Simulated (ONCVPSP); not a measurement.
Au (Z = 79): ONCV pseudisation with PBE, scalar-relativistic reference atom.

- Element: gold (Au)
- Generator: ONCVPSP 4.0.1
- Type: optimised norm-conserving Vanderbilt (ONCV)
- Functional: PBE
- Relativity: scalar-relativistic
- Frozen core: [Kr] 4d10 4f14
- Valence charge: 19
- Reference configuration: 5s2 5p6 5d10 6s0.75 6p0.25
- Partial waves: 5s+6s: rc 1.40 bohr, ncon 4, nbas 8, qcut 8.4 1/bohr, 2 projectors; 5p+6p: rc 1.85 bohr, ncon 4, nbas 9, qcut 7.8 1/bohr, 3 projectors, debl 1 Ha; 5d: rc 1.70 bohr, ncon 4, nbas 8, qcut 9.5 1/bohr, 2 projectors, debl 0.5 Ha; f scattering state at 0.39 Ha: rc 1.65 bohr, ncon 4, nbas 8, qcut 7.5 1/bohr, 1 projector
- Local potential: polynomial inside 1.20 bohr (lpopt 4, dvloc0 0 Ha)
- Core correction: none

All-electron outer shells of the reference configuration (PBE, scalar-relativistic, ld1.x):

```
shell  level (eV)  outermost node (bohr)  outermost maximum (bohr)
   4d     -326.50                   0.20                      0.41
   5s     -108.98                   0.48                      0.84
   4f      -81.73                      –                      0.37
   5p      -60.40                   0.52                      0.96
   5d       -7.48                   0.56                      1.21
   6s       -6.22                   1.11                      2.29
   6p       -1.12                   1.32                      3.60
```

Results:

* Cutoffs needed: 28 Ha and 32 Ha (the cutoffs (Ha) at which the residual kinetic energy of the hardest occupied pseudo-wave falls to 1 and 0.1 mHa per electron)
* Ghost test: no bound ghost flagged; no localised positive-energy state flagged
* Configuration tests: 2 of 4 tests not solved or not reliable

Generation and tests took about 7.5 s on one core of a shared server CPU.
